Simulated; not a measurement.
Values are calculated unless marked as measured or tabulated.
Species: Og. Configuration: [Rn] 5f14 6d10 7s2 7p6 (a chosen configuration; the ground configuration is not known).

Code: a radial shooting solver on a logarithmic mesh with Libxc functionals. Model: Dirac Kohn-Sham, BLYP, spin-unpolarised, spherical densities, finite nucleus; Fermi nuclear charge, rms radius 6.14 fm (estimated from 0.836 A^(1/3) + 0.57 fm).

Energy parts (hartree):
total: -54844.4129
kinetic: 83824.5684
electron-nucleus: -156976.7096
Hartree: 19095.3282
exchange-correlation: -787.6000

Orbitals (lengths in bohr, moments of r in powers of bohr; r(90%) holds 90 % of the orbital's charge):
orbital  occ.  eigenvalue (hartree)  r(90%)      <r^4>      <r^2>
1s1/2       2             -8142.463  0.0171  4.395e-08  0.0001158
2s1/2       2             -1700.601  0.0590  5.036e-06   0.001625
2p1/2       2             -1668.235  0.0489  2.486e-06   0.001007
2p3/2       4             -1125.169  0.0685  9.221e-06   0.002154
3s1/2       2             -461.7980   0.145  0.0001849    0.01091
3p1/2       2             -443.7007   0.137  0.0001448   0.009368
3p3/2       4             -311.1525   0.172  0.0003706    0.01536
3d3/2       4             -280.5538   0.152  0.0002200    0.01116
3d5/2       6             -259.6144   0.161  0.0002753    0.01265
4s1/2       2             -135.9045   0.299   0.003454    0.04907
4p1/2       2             -126.5108   0.295   0.003245    0.04699
4p3/2       4             -88.06814   0.359   0.007204    0.07066
4d3/2       4             -72.99281   0.354   0.006681    0.06640
4d5/2       6             -67.19261   0.370   0.008001    0.07289
4f5/2       6             -47.49960   0.350   0.006263    0.06124
4f7/2       8             -45.76376   0.357   0.006806    0.06404
5s1/2       2             -37.53321   0.574    0.04803     0.1862
5p1/2       2             -33.13009   0.583    0.05086     0.1903
5p3/2       4             -21.68036   0.706     0.1100     0.2804
5d3/2       4             -15.14942   0.750     0.1379     0.3086
5d5/2       6             -13.60077   0.785     0.1656     0.3383
6s1/2       2              -8.01074    1.13     0.7218     0.7229
6p1/2       2              -6.27750    1.19     0.8915     0.7971
5f5/2       6              -5.76141   0.901     0.2852     0.4237
5f7/2       8              -5.40146   0.922     0.3129     0.4435
6p3/2       4              -3.54123    1.49      2.190      1.243
6d3/2       4              -1.43174    1.83      4.965      1.803
6d5/2       6              -1.17611    1.96      6.484      2.048
7s1/2       2              -0.98525    2.58      19.55      3.657
7p1/2       2              -0.53154    3.05      37.94      4.947
7p3/2       4              -0.19706    4.48      177.0      10.29

The highest occupied level is 7p3/2 at -5.362 eV. The density falls to 0.001 e/bohr^3 at r = 4.89 bohr. Summed over all electrons, <r^2> = 99.42 bohr^2, which gives a Langevin (diamagnetic) susceptibility term of -78.7 x 10^-6 cm^3/mol. The electron density at the nucleus is 6.104e+07 e/bohr^3.

The run behind this took 0.27 s of wall time on one thread (processor not recorded).
